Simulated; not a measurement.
All-electron atom: Am80+ in [Ne] 3s2 3p3. Method: scalar-relativistic Kohn-Sham, r2SCAN, spin-polarised, spherical densities, finite nucleus; open shells are filled with parallel spins first (spin-orbit coupling, left out, can overturn this in heavy ions); meta-GGA in the generalised Kohn-Sham scheme; Fermi nuclear charge, rms radius 5.9048 fm; computed with a radial shooting solver on a logarithmic mesh with Libxc functionals. Some entries of the table are withheld. Estimate them.

orbital,occ.,eigenvalue (hartree),<r> (bohr)
1s up,1,-4895.204,0.01301
1s down,1,-4894.290,0.01301
2s up,1,-1145.205,0.05407
2s down,1,-1144.827,0.05406
2p up,3,-990.1938,0.05064
2p down,3,-989.4735,0.05064
3s up,1,-459.3641,0.1323
3s down,1,-456.8658,0.1324
3p up,3,-414.6434,0.1342
3p down,0,-412.1871,0.1343
3d up,0,(1),0.1199
3d down,0,(2),0.1197
4s up,0,-241.2816,0.2483
4s down,0,-239.3095,0.2475

Answer. 
(1) 3d up eigenvalue (hartree): -384.9952
(2) 3d down eigenvalue (hartree): -383.0280

The calculation behind this needed 0.15 s (wall time) on one thread of Arm Neoverse N1. The host was shared with other jobs, which can slow a run.
